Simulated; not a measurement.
# Molecular dynamics of ClF4GeH

input.yaml

```yaml
crystal:
  periodic: [false, false, false]
  atoms:
    - { symbol: Ge, position_ang: [-0.241391, -0.019079, -0.028639] }
    - { symbol: F, position_ang: [-0.007526, 0.114542, 1.860872] }
    - { symbol: F, position_ang: [1.46329, -0.08502, -0.172694] }
    - { symbol: F, position_ang: [-0.604183, 1.492232, -0.729468] }
    - { symbol: F, position_ang: [-0.641592, -1.44105, -0.887596] }
    - { symbol: Cl, position_ang: [-2.399259, -0.113123, 1.054722] }
    - { symbol: H, position_ang: [-1.158739, 0.051498, 1.964203] }
basis:
  gaussian: { orbitals: def2-SVP }
hamiltonian:
  xc: pbe0
md:
  timestep: 0.5
  n_steps: 162
  ensemble: nve
  temperature: 300.0
  initial_velocities: maxwell_boltzmann
  seed: 10426
```

Launched with:

```bash
$ dft run input.yaml --threads 2 --pin off --max-ram 3072MiB --backend cpu --events-out ev --progress --plain --runs-dir out
```

It starts at the highest image of a converged band, a first-order saddle point between two minima.

Output, in part (one step line in 3, the closing report, with atoms numbered from 0):

```
md step     0: t =     0.00 fs  T =   300.0 K  F+E_penalty+E_count = -79886.53218729 eV  E_kin = 0.193890 eV  conserved = -79886.33829729 eV  (26 SCF iters)
md step     3: t =     1.50 fs  T =   290.2 K  F+E_penalty+E_count = -79886.52584719 eV  E_kin = 0.187565 eV  conserved = -79886.33828266 eV  (31 SCF iters)
md step     6: t =     3.00 fs  T =   265.6 K  F+E_penalty+E_count = -79886.50987196 eV  E_kin = 0.171635 eV  conserved = -79886.33823669 eV  (31 SCF iters)
md step     9: t =     4.50 fs  T =   236.2 K  F+E_penalty+E_count = -79886.49083810 eV  E_kin = 0.152656 eV  conserved = -79886.33818168 eV  (31 SCF iters)
md step    12: t =     6.00 fs  T =   214.2 K  F+E_penalty+E_count = -79886.47655437 eV  E_kin = 0.138410 eV  conserved = -79886.33814426 eV  (31 SCF iters)
md step    15: t =     7.50 fs  T =   207.6 K  F+E_penalty+E_count = -79886.47231638 eV  E_kin = 0.134175 eV  conserved = -79886.33814127 eV  (31 SCF iters)
md step    18: t =     9.00 fs  T =   217.2 K  F+E_penalty+E_count = -79886.47855458 eV  E_kin = 0.140387 eV  conserved = -79886.33816781 eV  (31 SCF iters)
md step    21: t =    10.50 fs  T =   237.4 K  F+E_penalty+E_count = -79886.49164783 eV  E_kin = 0.153454 eV  conserved = -79886.33819429 eV  (31 SCF iters)
md step    24: t =    12.00 fs  T =   262.8 K  F+E_penalty+E_count = -79886.50802524 eV  E_kin = 0.169837 eV  conserved = -79886.33818786 eV  (31 SCF iters)
md step    27: t =    13.50 fs  T =   294.4 K  F+E_penalty+E_count = -79886.52842611 eV  E_kin = 0.190276 eV  conserved = -79886.33815052 eV  (31 SCF iters)
md step    30: t =    15.00 fs  T =   339.5 K  F+E_penalty+E_count = -79886.55753802 eV  E_kin = 0.219406 eV  conserved = -79886.33813237 eV  (31 SCF iters)
md step    33: t =    16.50 fs  T =   400.9 K  F+E_penalty+E_count = -79886.59731383 eV  E_kin = 0.259117 eV  conserved = -79886.33819676 eV  (31 SCF iters)
md step    36: t =    18.00 fs  T =   466.3 K  F+E_penalty+E_count = -79886.63970537 eV  E_kin = 0.301399 eV  conserved = -79886.33830637 eV  (29 SCF iters)
md step    39: t =    19.50 fs  T =   517.9 K  F+E_penalty+E_count = -79886.67300762 eV  E_kin = 0.334732 eV  conserved = -79886.33827559 eV  (31 SCF iters)
md step    42: t =    21.00 fs  T =   563.9 K  F+E_penalty+E_count = -79886.70259874 eV  E_kin = 0.364446 eV  conserved = -79886.33815255 eV  (31 SCF iters)
md step    45: t =    22.50 fs  T =   624.1 K  F+E_penalty+E_count = -79886.74164021 eV  E_kin = 0.403362 eV  conserved = -79886.33827818 eV  (31 SCF iters)
md step    48: t =    24.00 fs  T =   676.8 K  F+E_penalty+E_count = -79886.77587048 eV  E_kin = 0.437445 eV  conserved = -79886.33842527 eV  (31 SCF iters)
md step    51: t =    25.50 fs  T =   697.4 K  F+E_penalty+E_count = -79886.78906178 eV  E_kin = 0.450749 eV  conserved = -79886.33831279 eV  (31 SCF iters)
md step    54: t =    27.00 fs  T =   707.0 K  F+E_penalty+E_count = -79886.79515957 eV  E_kin = 0.456953 eV  conserved = -79886.33820634 eV  (31 SCF iters)
md step    57: t =    28.50 fs  T =   728.1 K  F+E_penalty+E_count = -79886.80891716 eV  E_kin = 0.470602 eV  conserved = -79886.33831530 eV  (31 SCF iters)
md step    60: t =    30.00 fs  T =   742.3 K  F+E_penalty+E_count = -79886.81817070 eV  E_kin = 0.479719 eV  conserved = -79886.33845130 eV  (31 SCF iters)
md step    63: t =    31.50 fs  T =   726.6 K  F+E_penalty+E_count = -79886.80790162 eV  E_kin = 0.469615 eV  conserved = -79886.33828653 eV  (31 SCF iters)
md step    66: t =    33.00 fs  T =   710.4 K  F+E_penalty+E_count = -79886.79726671 eV  E_kin = 0.459137 eV  conserved = -79886.33812923 eV  (31 SCF iters)
md step    69: t =    34.50 fs  T =   720.4 K  F+E_penalty+E_count = -79886.80390748 eV  E_kin = 0.465606 eV  conserved = -79886.33830193 eV  (31 SCF iters)
md step    72: t =    36.00 fs  T =   731.3 K  F+E_penalty+E_count = -79886.81093269 eV  E_kin = 0.472626 eV  conserved = -79886.33830693 eV  (31 SCF iters)
md step    75: t =    37.50 fs  T =   743.0 K  F+E_penalty+E_count = -79886.81832806 eV  E_kin = 0.480205 eV  conserved = -79886.33812312 eV  (31 SCF iters)
md step    78: t =    39.00 fs  T =   789.0 K  F+E_penalty+E_count = -79886.84808023 eV  E_kin = 0.509951 eV  conserved = -79886.33812890 eV  (31 SCF iters)
md step    81: t =    40.50 fs  T =   867.4 K  F+E_penalty+E_count = -79886.89895703 eV  E_kin = 0.560602 eV  conserved = -79886.33835455 eV  (31 SCF iters)
md step    84: t =    42.00 fs  T =   935.6 K  F+E_penalty+E_count = -79886.94307591 eV  E_kin = 0.604657 eV  conserved = -79886.33841842 eV  (31 SCF iters)
md step    87: t =    43.50 fs  T =   981.9 K  F+E_penalty+E_count = -79886.97282469 eV  E_kin = 0.634602 eV  conserved = -79886.33822310 eV  (30 SCF iters)
md step    90: t =    45.00 fs  T =  1036.4 K  F+E_penalty+E_count = -79887.00812747 eV  E_kin = 0.669803 eV  conserved = -79886.33832426 eV  (32 SCF iters)
md step    93: t =    46.50 fs  T =  1081.2 K  F+E_penalty+E_count = -79887.03732243 eV  E_kin = 0.698808 eV  conserved = -79886.33851401 eV  (32 SCF iters)
md step    96: t =    48.00 fs  T =  1083.3 K  F+E_penalty+E_count = -79887.03848411 eV  E_kin = 0.700117 eV  conserved = -79886.33836718 eV  (30 SCF iters)
md step    99: t =    49.50 fs  T =  1066.8 K  F+E_penalty+E_count = -79887.02766146 eV  E_kin = 0.689452 eV  conserved = -79886.33820906 eV  (31 SCF iters)
md step   102: t =    51.00 fs  T =  1061.1 K  F+E_penalty+E_count = -79887.02411609 eV  E_kin = 0.685814 eV  conserved = -79886.33830256 eV  (31 SCF iters)
md step   105: t =    52.50 fs  T =  1050.1 K  F+E_penalty+E_count = -79887.01709022 eV  E_kin = 0.678670 eV  conserved = -79886.33842064 eV  (32 SCF iters)
md step   108: t =    54.00 fs  T =  1015.6 K  F+E_penalty+E_count = -79886.99458124 eV  E_kin = 0.656355 eV  conserved = -79886.33822631 eV  (32 SCF iters)
md step   111: t =    55.50 fs  T =   993.5 K  F+E_penalty+E_count = -79886.98019338 eV  E_kin = 0.642083 eV  conserved = -79886.33811038 eV  (24 SCF iters)
md step   114: t =    57.00 fs  T =  1003.2 K  F+E_penalty+E_count = -79886.98673257 eV  E_kin = 0.648393 eV  conserved = -79886.33833956 eV  (25 SCF iters)
md step   117: t =    58.50 fs  T =  1007.3 K  F+E_penalty+E_count = -79886.98936729 eV  E_kin = 0.651034 eV  conserved = -79886.33833352 eV  (25 SCF iters)
md step   120: t =    60.00 fs  T =  1004.5 K  F+E_penalty+E_count = -79886.98733522 eV  E_kin = 0.649186 eV  conserved = -79886.33814904 eV  (25 SCF iters)
md step   123: t =    61.50 fs  T =  1027.2 K  F+E_penalty+E_count = -79887.00205634 eV  E_kin = 0.663879 eV  conserved = -79886.33817691 eV  (24 SCF iters)
md step   126: t =    63.00 fs  T =  1069.9 K  F+E_penalty+E_count = -79887.02984056 eV  E_kin = 0.691455 eV  conserved = -79886.33838586 eV  (32 SCF iters)
md step   129: t =    64.50 fs  T =  1094.9 K  F+E_penalty+E_count = -79887.04599873 eV  E_kin = 0.707641 eV  conserved = -79886.33835816 eV  (32 SCF iters)
md step   132: t =    66.00 fs  T =  1106.7 K  F+E_penalty+E_count = -79887.05341788 eV  E_kin = 0.715265 eV  conserved = -79886.33815285 eV  (29 SCF iters)
md step   135: t =    67.50 fs  T =  1137.6 K  F+E_penalty+E_count = -79887.07352166 eV  E_kin = 0.735205 eV  conserved = -79886.33831691 eV  (32 SCF iters)
md step   138: t =    69.00 fs  T =  1160.6 K  F+E_penalty+E_count = -79887.08855877 eV  E_kin = 0.750092 eV  conserved = -79886.33846714 eV  (32 SCF iters)
md step   141: t =    70.50 fs  T =  1148.9 K  F+E_penalty+E_count = -79887.08084353 eV  E_kin = 0.742543 eV  conserved = -79886.33830041 eV  (32 SCF iters)
md step   144: t =    72.00 fs  T =  1131.0 K  F+E_penalty+E_count = -79887.06918749 eV  E_kin = 0.730984 eV  conserved = -79886.33820377 eV  (24 SCF iters)
md step   147: t =    73.50 fs  T =  1125.1 K  F+E_penalty+E_count = -79887.06551207 eV  E_kin = 0.727158 eV  conserved = -79886.33835444 eV  (32 SCF iters)
md step   150: t =    75.00 fs  T =  1104.5 K  F+E_penalty+E_count = -79887.05225265 eV  E_kin = 0.713816 eV  conserved = -79886.33843706 eV  (32 SCF iters)
md step   153: t =    76.50 fs  T =  1057.6 K  F+E_penalty+E_count = -79887.02172188 eV  E_kin = 0.683533 eV  conserved = -79886.33818840 eV  (25 SCF iters)
md step   156: t =    78.00 fs  T =  1028.0 K  F+E_penalty+E_count = -79887.00253770 eV  E_kin = 0.664403 eV  conserved = -79886.33813431 eV  (25 SCF iters)
md step   159: t =    79.50 fs  T =  1026.2 K  F+E_penalty+E_count = -79887.00159193 eV  E_kin = 0.663253 eV  conserved = -79886.33833891 eV  (31 SCF iters)
md step   162: t =    81.00 fs  T =  1019.5 K  F+E_penalty+E_count = -79886.99712740 eV  E_kin = 0.658872 eV  conserved = -79886.33825589 eV  (29 SCF iters)
Total energy: -79886.99715099 eV, -2935.7929959474 hartree
Atom 0 at     0.101828     0.025317     0.002116 Å, force     0.444797     0.730653    -2.882298 eV/Å
Atom 1 at     0.111377     0.192445     1.627191 Å, force     0.259395     0.100419     2.747852 eV/Å
Atom 2 at     1.735909    -0.201868    -0.556294 Å, force    -1.271900     0.234029     0.363571 eV/Å
Atom 3 at    -0.683142     1.427178    -0.601652 Å, force     0.670735    -0.150282    -0.019815 eV/Å
Atom 4 at    -0.893946    -1.209449    -0.541332 Å, force     0.078373    -1.012304    -0.390888 eV/Å
Atom 5 at    -3.082643    -0.285027     1.064418 Å, force    -0.101282     0.412341     0.600765 eV/Å
Atom 6 at    -2.989977     0.493261     2.106204 Å, force    -0.080119    -0.314855    -0.419187 eV/Å
Dipole moment:    -0.010674     0.097783     0.307958 e Å
```

All steps were run. The conserved energy stayed within 0.032 meV per atom of its start (net change 0.0059 meV per atom), so the integration is sound. The kinetic energy rose, since the run started high on the potential surface and went downhill. It ends in pieces (ClH + F4Ge), so much of that is their flight and rotation, not heat. A run of 0.081 ps of so small a system gives no equilibrium averages. The orbitals stay closed-shell, which can raise the energy where a bond breaks towards radicals; this wasn't checked here.

Between its relaxed ends the band would form Ge1–Cl6, F2–H7 and break Ge1–F2, Cl6–H7. These pairs go: Ge1–Cl6 2.42 → 3.37 Å, F2–H7 1.16 → 3.15 Å, Ge1–F2 1.91 → 1.63 Å, Cl6–H7 1.55 → 1.30 Å. In the last frame they stand as before the step (other bonds may differ from the relaxed reactants and products). It ends as ClH + F4Ge. Pairs count as bonded within 1.25 times the sum of covalent radii (0.12 Å more for H–H).

Last frame:

```xyz
7
Properties=species:S:1:pos:R:3
Ge 0.102 0.025 0.002
F 0.111 0.192 1.627
F 1.736 -0.202 -0.556
F -0.683 1.427 -0.602
F -0.894 -1.209 -0.541
Cl -3.083 -0.285 1.064
H -2.990 0.493 2.106
```

The run took 11 min on 2 threads of Intel(R) Xeon(R) Platinum 8175M CPU @ 2.50GHz (Skylake/Cascade Lake), with other jobs on the host, peak memory 0.31 GiB.
